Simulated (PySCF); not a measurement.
C₂H₈FNSi₂, SMILES N[Si@H]1[SiH2]C[C@@H]1F. Atoms are numbered in the order given.

```xyz
14

N      2.4845     0.4007    -0.3666
Si     0.9395     0.0492     0.3049
Si    -0.9147     1.4781     0.4643
C     -1.6716    -0.2567     0.1377
C     -0.4884    -0.8743    -0.6242
F     -0.4908    -2.2659    -0.6168
H      3.2811    -0.2068    -0.2070
H      2.6015     0.9661    -1.2000
H      1.1671    -0.6818     1.5888
H     -1.1207     2.4039    -0.6935
H     -1.3548     2.1557     1.7195
H     -1.7628    -0.7594     1.1188
H     -2.6438    -0.3394    -0.3750
H     -0.5288    -0.5466    -1.6838
```

Geometry optimised at r2SCAN-D4/def2-SVP. The structure was generated by enumeration; whether it is a known compound was not checked. One conformer was computed; it need not be the lowest.

Computed with r2SCAN/def2-TZVP (PySCF).

Atomic charges (e):

| atom | meta-Löwdin | IAO | Löwdin | Mulliken |
|---|---|---|---|---|
| N1 | ? | -0.85 | -0.27 | -0.68 |
| Si2 | 0.62 | 0.76 | 0.16 | 0.35 |
| Si3 | ? | 0.40 | 0.21 | 0.10 |
| C4 | -0.44 | -0.55 | -0.37 | -0.31 |
| C5 | -0.04 | -0.10 | -0.45 | 0.07 |
| F6 | -0.32 | -0.33 | 0.08 | -0.25 |
| H7 | 0.25 | 0.28 | 0.16 | 0.24 |
| H8 | 0.24 | 0.28 | 0.16 | 0.24 |
| H9 | ? | -0.12 | -0.02 | -0.02 |
| H10 | ? | -0.11 | -0.03 | -0.03 |
| H11 | ? | -0.10 | -0.03 | -0.03 |
| H12 | 0.13 | 0.16 | 0.15 | 0.12 |
| H13 | 0.12 | 0.15 | 0.13 | 0.12 |
| H14 | ? | 0.13 | 0.13 | 0.07 |

Problem. Some entries are withheld; supply them. (The exact figures need the calculation; the answer reports its results.)

Solution. 
- N1, meta-Löwdin: -0.72
- Si3, meta-Löwdin: 0.30
- H9, meta-Löwdin: -0.09
- H10, meta-Löwdin: -0.08
- H11, meta-Löwdin: -0.07
- H14, meta-Löwdin: 0.10

Computed Mayer and Wiberg (Löwdin basis) orders of the bonds:
```csv
bond,Mayer,Wiberg
N1–Si2,1.14,1.57
Si2–Si3,0.95,1.01
Si3–C4,0.94,1.10
Si2–C5,0.87,1.01
C4–C5,0.94,1.24
C5–F6,0.94,1.63
N1–H7,0.91,0.95
N1–H8,0.91,0.96
Si2–H9,0.94,0.88
Si3–H10,0.93,0.93
Si3–H11,0.94,0.94
C4–H12,0.94,0.83
C4–H13,0.94,0.87
C5–H14,0.94,0.84
```
